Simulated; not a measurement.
Er II, configuration [Kr] 4d10 4f12 5s1.5 5p6 6s1.5 (fractional occupations, a model configuration).

Method: Dirac Kohn-Sham, BLYP, spin-unpolarised, spherical densities, finite nucleus; open shells fill j = l - 1/2 first; Fermi nuclear charge, rms radius 5.2516 fm; computed with a radial shooting solver on a logarithmic mesh with Libxc functionals.

Energy parts (hartree):
| part | energy |
|---|---|
| total | -13098.1244 |
| kinetic | 14454.1881 |
| electron-nucleus | -32382.7378 |
| Hartree | 5110.2636 |
| exchange-correlation | -279.8382 |

Orbitals (lengths in bohr, moments of r in powers of bohr; <r^-3> diverges for s and p1/2; r(max) is where P^2 peaks; r(90%) holds 90 % of the orbital's charge):
| orbital | occ. | eigenvalue (hartree) | <r^4> | r(max) | <r^-3> | r(90%) |
|---|---|---|---|---|---|---|
| 1s1/2 | 2 | -2106.108 | 8.646e-07 | 0.01286 | - | 0.0369 |
| 2s1/2 | 2 | -353.9200 | 0.0001338 | 0.07341 | - | 0.134 |
| 2p1/2 | 2 | -337.1798 | 0.00008185 | 0.05511 | - | 0.118 |
| 2p3/2 | 4 | -303.4736 | 0.0001117 | 0.06134 | 12190 | 0.128 |
| 3s1/2 | 2 | -79.54792 | 0.005078 | 0.2074 | - | 0.331 |
| 3p1/2 | 2 | -72.19011 | 0.004556 | 0.1950 | - | 0.323 |
| 3p3/2 | 4 | -65.11143 | 0.005745 | 0.2080 | 2658 | 0.342 |
| 3d3/2 | 4 | -52.50545 | 0.004039 | 0.1642 | 452.6 | 0.314 |
| 3d5/2 | 6 | -50.95808 | 0.004338 | 0.1678 | 395.7 | 0.319 |
| 4s1/2 | 2 | -15.95979 | 0.1242 | 0.4743 | - | 0.731 |
| 4p1/2 | 2 | -13.01868 | 0.1394 | 0.4765 | - | 0.753 |
| 4p3/2 | 4 | -11.42583 | 0.1765 | 0.5042 | 598.4 | 0.799 |
| 4d3/2 | 4 | -6.58149 | 0.2462 | 0.5069 | 87.16 | 0.869 |
| 4d5/2 | 6 | -6.29223 | 0.2660 | 0.5159 | 74.83 | 0.886 |
| 4f5/2 | 6 | -0.48075 | 2.516 | 0.5067 | 10.96 | 1.40 |
| 4f7/2 | 6 | -0.44060 | 2.896 | 0.5121 | 10.44 | 1.44 |
| 5s1/2 | 1.5 | -2.24495 | 4.597 | 1.111 | - | 1.80 |
| 5p1/2 | 2 | -1.44492 | 7.907 | 1.211 | - | 2.07 |
| 5p3/2 | 4 | -1.24225 | 10.72 | 1.297 | 74.53 | 2.23 |
| 5d3/2 | 0 | -0.30225 | 115.6 | 1.865 | 3.859 | 4.05 |
| 5d5/2 | 0 | -0.28996 | 130.5 | 1.923 | 3.193 | 4.18 |
| 6s1/2 | 1.5 | -0.36282 | 282.9 | 3.045 | - | 5.07 |
| 6p1/2 | 0 | -0.23119 | 695.4 | 3.761 | - | 6.36 |
| 6p3/2 | 0 | -0.21325 | 877.3 | 4.021 | 6.785 | 6.74 |

The highest occupied level is 6s1/2 at -9.873 eV. The electron density at the nucleus is 8.729e+05 e/bohr^3.

The run behind this took 0.25 s of wall time on one thread (processor not recorded).
